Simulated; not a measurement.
Program: an electronic-structure code. Geometries: PBE0-D4/def2-TZVP. ΔE: electronic, gas phase. CCSD(T)/CBS is the MP2 limit (def2-TZVPP, def2-QZVPP) plus CCSD(T) − MP2 in def2-TZVPP, frozen cores. Functionals use def2-TZVPP. def2 core potentials past Kr. For Br, In outer-core shells are correlated without core-valence functions, which leaves a few kJ/mol of doubt a bond. Scalar relativity is left out up to krypton. Each species was taken in one conformer, which may not be the lowest.

Consider the substitution at a C–C bond: `CCCCl` + `[OH][In]([Cl])[Br]` → `C[O][In]([Cl])[Br]` + `CCCl`.

Problem. Is it downhill or uphill in electronic energy at CCSD(T)/CBS, and by how much? (Estimate.)

Solution. The calculation gave: Uphill: ΔE = +62.6 kJ/mol.

Problem. What do these levels give: B97M-V, PBE, BLYP, r2SCAN, r2SCAN0, RPA@PBE/def2-TZVPP, HF/def2-SVP, CCSD/def2-SVP, CCSD(T)/def2-SVP, HF/def2-TZVPP, HF/def2-QZVPP, MP2/def2-QZVPP? (Estimate.)

Solution. The calculation gave: B97M-V 58.8, PBE 56.9, BLYP 49.7, r2SCAN 58.6, r2SCAN0 61.5, RPA@PBE/def2-TZVPP 56.3, HF/def2-SVP 44.5, CCSD/def2-SVP 53.5, CCSD(T)/def2-SVP 53.4, HF/def2-TZVPP 52.1, HF/def2-QZVPP 51.6, MP2/def2-QZVPP 67.5 kJ/mol.

Largest T1 diagnostic among the species: 0.014.

At CCSD(T), def2-SVP lies −9.2 kJ/mol from the extrapolated value and def2-TZVPP −1.7 kJ/mol. In def2-TZVPP, CCSD(T) changes the Hartree–Fock value by +8.8 kJ/mol (the triples alone add +0.1 kJ/mol) and MP2 changes it by +14.6 kJ/mol.

Wall times of runs on species here (5 to 11 atoms): PBE0-D4/def2-TZVPP single point (4 runs), 2 to 8 s each on 2 to 4 threads; PBE0-D4/def2-TZVP vibrational analysis (4 runs), 66 s to 3.3 min each on 2 to 4 threads, plus one NVIDIA H100 GPU for one of the runs. They ran on AMD EPYC 7R13 or Arm Neoverse V1 (where recorded). Some hosts and some GPUs were shared, and the program was a development build.
